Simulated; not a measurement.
Reaction (homolysis of the C–Si bond): `C[Si](N)(N)Cl` → `[CH3]`• + `N[Si](N)Cl`•

Isolated molecules relaxed with PBE0-D4/def2-TZVP; ΔE leaves out vibrations. CCSD(T)/CBS adds triple-zeta CCSD(T) − MP2 to the extrapolated MP2 energy (def2 sets, frozen cores). This one scheme is used for every species. DFT in def2-TZVPP. Open shells (•) are unrestricted, without spin–orbit coupling. Each species was taken in one conformer, which may not be the lowest.

| level | ΔE (eV) | difference from CCSD(T)/CBS |
| --- | --- | --- |
| PBE-D4 | 4.04 | -0.23 |
| BLYP-D4 | 3.91 | -0.36 |
| PBE0-D4 | 4.09 | -0.18 |
| r2SCANh-D4 | 3.92 | -0.35 |
| r2SCANh | 3.89 | -0.38 |
| BHLYP | 3.94 | -0.33 |
| RPA@PBE/def2-TZVPP | 4.03 | -0.24 |
| HF/def2-SVP | 3.18 | -1.09 |
| MP2/def2-QZVPP | 4.36 | 0.09 |
| MP2/CBS(def2) | 4.41 | 0.14 |
| CCSD(T)/CBS | 4.27 | 0 |

Largest T1 diagnostic among the species: 0.013.

From PBE to PBE0 (25 % exact exchange), in def2-TZVPP and without D4, ΔE moves by +0.06 eV. The D4 term adds +0.15 eV with B3LYP and +0.08 eV with PBE0; it sums over pairs of atoms, weighted by their polarisabilities, and B3LYP, whose exchange is more repulsive, gets the larger term. At CCSD(T), def2-SVP lies −0.20 eV from the extrapolated value and def2-TZVPP −0.09 eV: correlation converges slowly with the basis, and small sets miss more of it in the bonded molecule than in its fragments.

CCSD(T)/CBS has its own doubt, a few kJ/mol and more with outer-core shells, so smaller differences from it don't rank the levels.

B3LYP here is the variant with VWN-RPA as its local correlation; programs differ in this.

Wall-clock times of runs on species here (4 to 12 atoms): BLYP-D4/def2-TZVPP single point (3 runs), 0.4 to 2.3 s each; CCSD(T)/def2-SVP single point (3 runs), 0.4 to 6 s each; PBE0-D4/def2-TZVP relaxation (3 runs), 1.4 to 31 s each; CCSD(T)/def2-TZVPP single point (3 runs), 1.1 s to 3.6 min each. They ran on 2 to 4 threads of Arm Neoverse V2 or Intel Xeon Platinum 8581C (where recorded). Some hosts were shared, and the program was a development build.
